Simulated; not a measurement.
Results of a calculation; reference values are marked as such.
All-electron atom: P XI in [He] 2s1 2p2 (not the ground configuration).

Level of theory: scalar-relativistic Kohn-Sham, PBE, spin-polarised, spherical densities, finite nucleus; open shells are filled with parallel spins first; Fermi nuclear charge, rms radius 3.1889 fm (a radial shooting solver on a logarithmic mesh with Libxc functionals).

Energy parts (eV):
total: -7514.238
kinetic: 7550.317
electron-nucleus: -15938.147
Hartree: 1254.292
exchange-correlation: -380.700

Orbitals (lengths in bohr, moments of r in powers of bohr; <r^-3> diverges for s and p1/2; r(max) is where P^2 peaks):
| orbital | occ. | eigenvalue (eV) | <r> | r(max) | <r^4> | <r^-3> |
|---|---|---|---|---|---|---|
| 1s up | 1 | -2491.186 | 0.1031 | 0.06752 | 0.0005247 | - |
| 1s down | 1 | -2482.077 | 0.1029 | 0.06748 | 0.0005171 | - |
| 2s up | 1 | -488.6950 | 0.4528 | 0.3856 | 0.09691 | - |
| 2p up | 2 | -453.1284 | 0.3976 | 0.3132 | 0.07064 | 91.38 |

The highest occupied level is 2p up at -453.13 eV. Summed over all electrons, <r^2> = 0.6516 bohr^2, which gives a Langevin (diamagnetic) susceptibility term of -0.516 x 10^-6 cm^3/mol.

Run time: the run behind this took 0.1 s of wall time on one thread (processor not recorded).
